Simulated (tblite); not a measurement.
Parent: `[H]/[N:6]=[CH:5]\[C:2]([CH3:1])([CH3:3])[SiH3:4]` with C1–C2–C5–N6 -20°, C4H11NSi.

Computed geometry: GFN2-xTB, gas phase. One conformer each, not checked by frequencies here.

```json
{"coordinate of the parent": "C1–C2", "value": "1.529 Å"}
{"coordinate of the parent": "C2–C3", "value": "1.530 Å"}
{"coordinate of the parent": "C2–Si4", "value": "1.928 Å"}
{"coordinate of the parent": "C2–C5", "value": "1.495 Å"}
{"coordinate of the parent": "C5=N6", "value": "1.256 Å"}
{"coordinate of the parent": "C1–C2–C3", "value": "109.8°"}
{"coordinate of the parent": "C1–C2–Si4", "value": "110.0°"}
{"coordinate of the parent": "C1–C2–C5", "value": "112.0°"}
{"coordinate of the parent": "C3–C2–Si4", "value": "109.9°"}
{"coordinate of the parent": "C3–C2–C5", "value": "109.2°"}
{"coordinate of the parent": "Si4–C2–C5", "value": "105.9°"}
{"coordinate of the parent": "C2–C5–N6", "value": "130.1°"}
```

How does the shared frame change in `[H]/[N:8]=[CH:7]\[C:4]([SiH2:3][O:2][CH3:1])([CH3:5])[CH3:6]` with C1–O2–Si3–C4 178°, O2–Si3–C4–C5 58°, Si3–C4–C7–N8 101°, C5H13NOSi? Atoms pair as C1 = C5, C2 = C4, C3 = C6, Si4 = Si3, C5 = C7, N6 = N8 (parent first).

| parent | relative | value in the relative | change |
| --- | --- | --- | --- |
| C1–C2 | C5–C4 | 1.529 Å | 0.000 |
| C2–C3 | C4–C6 | 1.528 Å | -0.002 |
| C2–Si4 | C4–Si3 | 1.914 Å | -0.014 |
| C2–C5 | C4–C7 | 1.497 Å | +0.002 |
| C5=N6 | C7=N8 | 1.255 Å | -0.001 |
| C1–C2–C3 | C5–C4–C6 | 109.9° | +0.1 |
| C1–C2–Si4 | C5–C4–Si3 | 110.8° | +0.8 |
| C1–C2–C5 | C5–C4–C7 | 111.8° | -0.2 |
| C3–C2–Si4 | C6–C4–Si3 | 108.2° | -1.7 |
| C3–C2–C5 | C6–C4–C7 | 109.2° | 0.0 |
| Si4–C2–C5 | Si3–C4–C7 | 106.7° | +0.8 |
| C2–C5–N6 | C4–C7–N8 | 130.0° | -0.1 |

Of the parent's bonds, C2–Si4 changes most (-0.014 Å). Bonds of the relative outside the shared frame: C1–O2 1.396, O2–Si3 1.616 Å. Point group C1 → C1.

How does the shared frame change in `[H]/[N:9]=[CH:8]\[C:5]([SiH2:4][CH:2]([CH3:1])[CH3:3])([CH3:6])[CH3:7]` with C1–C2–Si4–C5 75°, C2–Si4–C5–C6 58°, Si4–C5–C8–N9 107°, C7H17NSi? Atoms pair as C1 = C6, C2 = C5, C3 = C7, Si4 = Si4, C5 = C8, N6 = N9 (parent first).

```csv
parent,relative,value in the relative,change
C1–C2,C6–C5,1.528 Å,-0.001
C2–C3,C5–C7,1.530 Å,0.000
C2–Si4,C5–Si4,1.930 Å,+0.002
C2–C5,C5–C8,1.494 Å,-0.001
C5=N6,C8=N9,1.256 Å,0.000
C1–C2–C3,C6–C5–C7,109.5°,-0.3
C1–C2–Si4,C6–C5–Si4,110.6°,+0.6
C1–C2–C5,C6–C5–C8,112.1°,+0.1
C3–C2–Si4,C7–C5–Si4,108.4°,-1.5
C3–C2–C5,C7–C5–C8,108.7°,-0.5
Si4–C2–C5,Si4–C5–C8,107.5°,+1.6
C2–C5–N6,C5–C8–N9,130.2°,+0.1
```

No shared bond changes by more than 0.004 Å. Bonds of the relative outside the shared frame: C1–C2 1.528, C2–C3 1.527, C2–Si4 1.908 Å. Point group C1 → C1.

How does the shared frame change in `[H]/[N:8]=[CH:7]\[C:4]([SiH2:3][S:2][CH3:1])([CH3:5])[CH3:6]` with C1–S2–Si3–C4 -178°, S2–Si3–C4–C5 -62°, Si3–C4–C7–N8 99°, C5H13NSSi? Atoms pair as C1 = C5, C2 = C4, C3 = C6, Si4 = Si3, C5 = C7, N6 = N8 (parent first).

| parent | relative | value in the relative | change |
| --- | --- | --- | --- |
| C1–C2 | C5–C4 | 1.529 Å | 0.000 |
| C2–C3 | C4–C6 | 1.530 Å | 0.000 |
| C2–Si4 | C4–Si3 | 1.914 Å | -0.014 |
| C2–C5 | C4–C7 | 1.495 Å | 0.000 |
| C5=N6 | C7=N8 | 1.255 Å | -0.001 |
| C1–C2–C3 | C5–C4–C6 | 109.9° | +0.1 |
| C1–C2–Si4 | C5–C4–Si3 | 110.2° | +0.2 |
| C1–C2–C5 | C5–C4–C7 | 112.4° | +0.4 |
| C3–C2–Si4 | C6–C4–Si3 | 110.4° | +0.5 |
| C3–C2–C5 | C6–C4–C7 | 109.8° | +0.6 |
| Si4–C2–C5 | Si3–C4–C7 | 104.1° | -1.8 |
| C2–C5–N6 | C4–C7–N8 | 130.0° | -0.1 |

Of the parent's bonds, C2–Si4 changes most (-0.014 Å). Bonds of the relative outside the shared frame: C1–S2 1.816, S2–Si3 2.140 Å. Point group C1 → C1.

How does the shared frame change in `[H]/[N:8]=[CH:7]\[C:4]([SiH2:3][CH2:2][CH3:1])([CH3:5])[CH3:6]` with C1–C2–Si3–C4 178°, C2–Si3–C4–C5 62°, Si3–C4–C7–N8 101°, C6H15NSi? Atoms pair as C1 = C5, C2 = C4, C3 = C6, Si4 = Si3, C5 = C7, N6 = N8 (parent first).

```json
{"parent": "C1–C2", "relative": "C5–C4", "value in the relative": "1.529 Å", "change": "0.000"}
{"parent": "C2–C3", "relative": "C4–C6", "value in the relative": "1.529 Å", "change": "-0.001"}
{"parent": "C2–Si4", "relative": "C4–Si3", "value in the relative": "1.930 Å", "change": "+0.002"}
{"parent": "C2–C5", "relative": "C4–C7", "value in the relative": "1.494 Å", "change": "-0.001"}
{"parent": "C5=N6", "relative": "C7=N8", "value in the relative": "1.256 Å", "change": "0.000"}
{"parent": "C1–C2–C3", "relative": "C5–C4–C6", "value in the relative": "109.7°", "change": "-0.1"}
{"parent": "C1–C2–Si4", "relative": "C5–C4–Si3", "value in the relative": "110.6°", "change": "+0.6"}
{"parent": "C1–C2–C5", "relative": "C5–C4–C7", "value in the relative": "112.0°", "change": "0.0"}
{"parent": "C3–C2–Si4", "relative": "C6–C4–Si3", "value in the relative": "109.0°", "change": "-0.9"}
{"parent": "C3–C2–C5", "relative": "C6–C4–C7", "value in the relative": "109.2°", "change": "0.0"}
{"parent": "Si4–C2–C5", "relative": "Si3–C4–C7", "value in the relative": "106.3°", "change": "+0.4"}
{"parent": "C2–C5–N6", "relative": "C4–C7–N8", "value in the relative": "130.1°", "change": "0.0"}
```

No shared bond changes by more than 0.004 Å. Bonds of the relative outside the shared frame: C1–C2 1.524, C2–Si3 1.899 Å. Point group C1 → C1.

Run times: 5 timed runs behind this (GFN2-xTB geometry optimisation; inputs of 17 to 26 atoms) took 0.65 to 1.4 s of wall time each (median 0.84 s), on one thread of Arm Neoverse V1 or Intel Xeon Platinum 8488C. The hosts were shared with other jobs.
